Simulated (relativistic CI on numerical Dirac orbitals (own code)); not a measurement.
# Fr34+: computed level list

These numbers are calculated, not measured: Dirac-Coulomb-Breit CI, separate exchange-only KLI orbitals for each configuration, model QED (radiative potential, 1s self-energy scaled to tabulated hydrogen-like ionisation energies), unscaled Slater integrals (own radial code, finite nucleus).

CI space (outside the closed core [Ar] 3d10): 4s2.4p6.4d10.4f7, 4s2.4p6.4d9.4f8, 4s2.4p6.4d10.4f6.5s, 4s2.4p6.4d10.4f5.5s2, 4s2.4p6.4d10.4f6.5p, 4s2.4p5.4d10.4f8, 4s.4p6.4d10.4f8, 4s2.4p6.4d10.4f6.6s, 4p6.4d10.4f9. Levels of other configurations are missing.

The lowest level is 4s2.4p6.4d10.4f7 8S°_7/2, with 47 % of that term; Hund's rules for 4s2.4p6.4d10.4f7 give 8S° with J = 7/2, in agreement.

| No. | Configuration | Term | J | E (cm⁻¹) | % | Lifetime (s) | jj configuration (%) |
| --- | --- | --- | --- | --- | --- | --- | --- |
| 1 | 4s2.4p6.4d10.4f7 | 8S° | 7/2 | 0.0 | 47 |  | 4f5/2^5 4f7/2^2 (35) |
| 2 | 4s2.4p6.4d10.4f7 | 8S° | 7/2 | 56848.1 | 20 | 1.87e-04 | 4f7/2 (59) |
| 3 | 4s2.4p6.4d10.4f7 | 6P° | 5/2 | 91783.9 | 27 | 7.97e-05 | 4f5/2^5 4f7/2^2 (75) |
| 4 | 4s2.4p6.4d10.4f7 | 4H° | 9/2 | 97549.3 | 23 | 2.79e-04 | 4f5/2^5 4f7/2^2 (88) |
| 5 | 4s2.4p6.4d10.4f7 | 6I° | 7/2 | 101053.3 | 24 | 1.41e-04 | 4f5/2^5 4f7/2^2 (59) |
| 6 | 4s2.4p6.4d10.4f7 | 6I° | 17/2 | 106873.9 | 36 |  | 4f5/2^5 4f7/2^2 (76) |
| 7 | 4s2.4p6.4d10.4f7 | 6P° | 3/2 | 110977.5 | 43 | 3.54e-03 | 4f5/2^5 4f7/2^2 (50) |
| 8 | 4s2.4p6.4d10.4f7 | 6I° | 11/2 | 115952.7 | 38 | 4.49e-03 | 4f5/2^5 4f7/2^2 (65) |
| 9 | 4s2.4p6.4d10.4f7 | 6I° | 13/2 | 121382.4 | 38 | 1.55e-01 | 4f5/2^5 4f7/2^2 (64) |
| 10 | 4s2.4p6.4d10.4f7 | 6I° | 15/2 | 127729.3 | 52 | 3.71e-03 | 4f5/2^4 4f7/2^3 (44) |
| 11 | 4s2.4p6.4d10.4f7 | 6I° | 9/2 | 127889.7 | 21 | 3.69e-04 | 4f5/2^4 4f7/2^3 (47) |
| 12 | 4s2.4p6.4d10.4f7 | 4D° | 7/2 | 135024.5 | 26 | 1.15e-04 | 4f5/2^5 4f7/2^2 (58) |
| 13 | 4s2.4p6.4d10.4f7 | 4G° | 5/2 | 143960.8 | 20 | 1.31e-04 | 4f5/2^5 4f7/2^2 (51) |
| 14 | 4s2.4p6.4d10.4f7 | 6G° | 11/2 | 151040.5 | 29 | 1.60e-03 | 4f5/2^5 4f7/2^2 (58) |
| 15 | 4s2.4p6.4d10.4f7 | 4F° | 9/2 | 154826.7 | 21 | 2.32e-04 | 4f5/2^4 4f7/2^3 (54) |
| 16 | 4s2.4p6.4d10.4f7 | 6I° | 7/2 | 157333.8 | 23 | 9.18e-05 | 4f5/2^4 4f7/2^3 (52) |
| 17 | 4s2.4p6.4d10.4f7 | 6I° | 17/2 | 159250.2 | 31 | 2.10e-04 | 4f5/2^4 4f7/2^3 (71) |
| 18 | 4s2.4p6.4d10.4f7 | 6P° | 5/2 | 161595.7 | 36 | 7.10e-05 | 4f5/2^4 4f7/2^3 (53) |
| 19 | 4s2.4p6.4d10.4f7 | 4D° | 3/2 | 161941.7 | 28 | 4.39e-04 | 4f5/2^4 4f7/2^3 (46) |
| 20 | 4s2.4p6.4d10.4f7 | 6H° | 13/2 | 163880.2 | 21 | 6.64e-04 | 4f5/2^5 4f7/2^2 (59) |
| 21 | 4s2.4p6.4d10.4f7 | 6I° | 11/2 | 166648.0 | 26 | 2.15e-04 | 4f5/2^4 4f7/2^3 (56) |
| 22 | 4s2.4p6.4d10.4f7 | 6D° | 1/2 | 166996.2 | 79 | 1.69e-04 | 4f5/2^4 4f7/2^3 (59) |
| 23 | 4s2.4p6.4d10.4f7 | 6D° | 3/2 | 169514.5 | 30 | 1.01e-04 | 4f5/2^4 4f7/2^3 (71) |
| 24 | 4s2.4p6.4d10.4f7 | 6I° | 13/2 | 172554.7 | 27 | 4.26e-04 | 4f5/2^4 4f7/2^3 (46) |
| 25 | 4s2.4p6.4d10.4f7 | 4F° | 7/2 | 174178.5 | 23 | 2.56e-04 | 4f5/2^5 4f7/2^2 (54) |
| 26 | 4s2.4p6.4d10.4f7 | 4D° | 1/2 | 180113.0 | 51 | 3.57e-04 | 4f5/2^4 4f7/2^3 (44) |
| 27 | 4s2.4p6.4d10.4f7 | 4I° | 15/2 | 183962.1 | 24 | 2.91e-04 | 4f5/2^5 4f7/2^2 (47) |
| 28 | 4s2.4p6.4d10.4f7 | 4N° | 19/2 | 185303.6 | 39 | 4.31e-04 | 4f5/2^4 4f7/2^3 (96) |
| 29 | 4s2.4p6.4d10.4f7 | 4G° | 9/2 | 185347.8 | 22 | 1.62e-04 | 4f5/2^4 4f7/2^3 (58) |
| 30 | 4s2.4p6.4d10.4f7 | 4N° | 23/2 | 186910.4 | 48 |  | 4f5/2^4 4f7/2^3 (94) |
| 31 | 4s2.4p6.4d10.4f7 | 4G° | 9/2 | 189143.3 | 21 | 3.91e-04 | 4f5/2^4 4f7/2^3 (47) |
| 32 | 4s2.4p6.4d10.4f7 | 4L° | 13/2 | 190167.8 | 30 | 1.67e-04 | 4f5/2^4 4f7/2^3 (90) |
| 33 | 4s2.4p6.4d10.4f7 | 6G° | 7/2 | 192720.2 | 32 | 6.92e-05 | 4f5/2^4 4f7/2^3 (71) |
| 34 | 4s2.4p6.4d10.4f7 | 4K° | 11/2 | 196433.7 | 30 | 1.11e-04 | 4f5/2^4 4f7/2^3 (87) |
| 35 | 4s2.4p6.4d10.4f7 | 6G° | 5/2 | 197261.2 | 27 | 2.32e-04 | 4f5/2^4 4f7/2^3 (63) |
| 36 | 4s2.4p6.4d10.4f7 | 4N° | 21/2 | 199271.2 | 53 | 1.39e-02 | 4f5/2^4 4f7/2^3 (84) |
| 37 | 4s2.4p6.4d10.4f7 | 4L° | 15/2 | 199400.8 | 47 | 1.51e-04 | 4f5/2^4 4f7/2^3 (79) |
| 38 | 4s2.4p6.4d10.4f7 | 6F° | 5/2 | 204349.8 | 18 | 1.57e-04 | 4f5/2^4 4f7/2^3 (61) |
| 39 | 4s2.4p6.4d10.4f7 | 4H° | 11/2 | 204951.3 | 34 | 1.70e-04 | 4f5/2^4 4f7/2^3 (90) |
| 40 | 4s2.4p6.4d10.4f7 | 2G° | 7/2 | 205476.9 | 20 | 4.77e-05 | 4f5/2^4 4f7/2^3 (50) |
| 41 | 4s2.4p6.4d10.4f7 | 2P° | 3/2 | 205788.4 | 24 | 8.89e-05 | 4f5/2^5 4f7/2^2 (42) |
| 42 | 4s2.4p6.4d10.4f7 | 4H° | 9/2 | 208504.2 | 22 | 1.20e-04 | 4f5/2^4 4f7/2^3 (76) |
| 43 | 4s2.4p6.4d10.4f7 | 4F° | 5/2 | 212982.4 | 21 | 1.38e-04 | 4f5/2^4 4f7/2^3 (56) |
| 44 | 4s2.4p6.4d10.4f7 | 6F° | 3/2 | 214352.8 | 39 | 1.45e-04 | 4f5/2^4 4f7/2^3 (62) |
| 45 | 4s2.4p6.4d10.4f7 | 4L° | 17/2 | 215917.7 | 33 | 2.16e-04 | 4f5/2^4 4f7/2^3 (51) |
| 46 | 4s2.4p6.4d10.4f7 | 4G° | 7/2 | 216386.1 | 25 | 1.18e-04 | 4f5/2^4 4f7/2^3 (68) |
| 47 | 4s2.4p6.4d10.4f7 | 2I° | 11/2 | 216663.6 | 23 | 1.88e-04 | 4f5/2^4 4f7/2^3 (72) |
| 48 | 4s2.4p6.4d10.4f7 | 6H° | 15/2 | 217672.8 | 25 | 1.65e-04 | 4f5/2^4 4f7/2^3 (89) |
| 49 | 4s2.4p6.4d10.4f7 | 4I° | 15/2 | 220196.2 | 33 | 2.89e-04 | 4f5/2^4 4f7/2^3 (89) |
| 50 | 4s2.4p6.4d10.4f7 | 4I° | 13/2 | 220989.0 | 27 | 3.98e-04 | 4f5/2^4 4f7/2^3 (76) |
| 51 | 4s2.4p6.4d10.4f7 | 6F° | 9/2 | 221483.1 | 20 | 8.42e-05 | 4f5/2^3 4f7/2^4 (53) |
| 52 | 4s2.4p6.4d10.4f7 | 2H° | 9/2 | 224360.8 | 22 | 1.67e-04 | 4f5/2^4 4f7/2^3 (69) |
| 53 | 4s2.4p6.4d10.4f7 | 4L° | 19/2 | 224718.4 | 35 | 1.25e-03 | 4f5/2^4 4f7/2^3 (75) |
| 54 | 4s2.4p6.4d10.4f7 | 6G° | 7/2 | 225198.5 | 22 | 1.96e-04 | 4f5/2^4 4f7/2^3 (67) |
| 55 | 4s2.4p6.4d10.4f7 | 4H° | 11/2 | 225389.4 | 25 | 1.46e-04 | 4f5/2^4 4f7/2^3 (65) |
| 56 | 4s2.4p6.4d10.4f7 | 4I° | 13/2 | 227291.8 | 44 | 4.78e-04 | 4f5/2^4 4f7/2^3 (84) |
| 57 | 4s2.4p6.4d10.4f7 | 4D° | 3/2 | 228668.6 | 51 | 1.01e-04 | 4f5/2^3 4f7/2^4 (44) |
| 58 | 4s2.4p6.4d10.4f7 | 2L° | 17/2 | 228731.1 | 25 | 1.91e-04 | 4f5/2^4 4f7/2^3 (78) |
| 59 | 4s2.4p6.4d10.4f7 | 4G° | 9/2 | 228789.1 | 29 | 1.78e-04 | 4f5/2^4 4f7/2^3 (82) |
| 60 | 4s2.4p6.4d10.4f7 | 4D° | 1/2 | 229046.2 | 80 | 5.72e-04 | 4f5/2^4 4f7/2^3 (57) |
| 61 | 4s2.4p6.4d10.4f7 | 4L° | 13/2 | 230699.4 | 22 | 1.83e-04 | 4f5/2^4 4f7/2^3 (67) |
| 62 | 4s2.4p6.4d10.4f7 | 4G° | 7/2 | 233072.7 | 22 | 7.41e-05 | 4f5/2^4 4f7/2^3 (51) |
| 63 | 4s2.4p6.4d10.4f7 | 4G° | 11/2 | 234647.2 | 26 | 1.00e-04 | 4f5/2^3 4f7/2^4 (58) |
| 64 | 4s2.4p6.4d10.4f7 | 2F° | 5/2 | 234730.9 | 23 | 5.89e-05 | 4f5/2^3 4f7/2^4 (44) |
| 65 | 4s2.4p6.4d10.4f7 | 4G° | 5/2 | 239804.3 | 46 | 8.10e-05 | 4f5/2^4 4f7/2^3 (44) |
| 66 | 4s2.4p6.4d10.4f7 | 4L° | 19/2 | 240854.5 | 41 | 3.20e-04 | 4f5/2^3 4f7/2^4 (63) |
| 67 | 4s2.4p6.4d10.4f7 | 4L° | 17/2 | 241276.6 | 31 | 1.27e-04 | 4f5/2^4 4f7/2^3 (61) |
| 68 | 4s2.4p6.4d10.4f7 | 4K° | 11/2 | 241683.9 | 25 | 1.29e-04 | 4f5/2^4 4f7/2^3 (51) |
| 69 | 4s2.4p6.4d10.4f7 | 4G° | 7/2 | 243411.8 | 32 | 1.29e-04 | 4f5/2^4 4f7/2^3 (59) |
| 70 | 4s2.4p6.4d10.4f7 | 2I° | 13/2 | 245957.8 | 30 | 8.92e-05 | 4f5/2^3 4f7/2^4 (57) |

Energies count from the lowest computed level; ° marks odd parity; lifetimes are radiative, by E1, M1, E2, M2 decay to levels of this space only; some are left blank where a channel outside the calculation adds to the decay or the decay crosses a small, uncertain gap. Filled j subshells are mostly left out of the jj labels.

The mean weight of the leading LS term, summed over parents, in these 70 levels is 31 %, and that of the leading jj configuration (from the same eigenvectors) 63 %, so jj coupling describes them better and the LS labels are nominal.

At this charge energies of transitions that change n are usually good to better than 1 %, and those within a shell (Δn = 0) to a few per cent. Terms inside the open d or f shell come out 10 to 20 % too wide with unscaled integrals.

LS names give the leading component of a level, which can be under half, so a name can repeat, a term be missing and a line seem to break the LS rules.

The run behind this took 20 s on one thread (processor not recorded).
